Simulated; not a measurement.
Reactions of `FC[NH][AlH][SH]`.

Computed with an electronic-structure code on PBE0-D4/def2-TZVP structures; ΔE is electronic, products minus reactants. CBS: MP2 limit from def2 TZ/QZ plus the TZ coupled-cluster correction, frozen cores. This one scheme is used for every species. DFT in def2-TZVPP. One conformer a species, not always the lowest.

| reaction | PBE-D4 (kcal/mol) | CCSD(T)/CBS(def2) (kcal/mol) |
| --- | --- | --- |
| `FC[NH][AlH][SH]` + `N=C(O)[SiH3]` → `N=[C](O)[AlH][SH]` + `FCN[SiH3]` | 11.4 | 11.4 |
| `FC[NH][AlH][SH]` + `C[N](C)[AlH2]` → `C[N](C)[AlH][SH]` + `FC[NH][AlH2]` | 0.6 | 0.3 |
| `FC[NH][AlH][SH]` + CH₃OH → `C[O][AlH][SH]` + `NCF` | -11.5 | -11.5 |
| `FC[NH][AlH][SH]` + H₂ → `FC[NH][AlH2]` + H₂S | 23.4 | 23.1 |
| `FC[NH][AlH][SH]` + `C=NC=O` → `C=[N][AlH][SH]` + `O=CNCF` | -4.8 | -3.4 |
| `FC[NH][AlH][SH]` + `FCNC[SiH3]` → `[SiH3]C[NH][AlH][SH]` + `FCNCF` | 1.8 | 2.6 |
| `FC[NH][AlH][SH]` → `C[S][Al]([NH2])[F]` | -55.8 | -61.0 |

Largest T1 diagnostic: 0.016, for `C=NC=O`.

Wall times of runs on species here: PBE0-D4/def2-TZVP vibrational analysis (13 runs), 0.15 s to 6.8 min each. They ran on 2 to 4 threads of various AMD EPYC, Arm Neoverse and Intel Xeon processors (where recorded). Some shared hosts; development build.
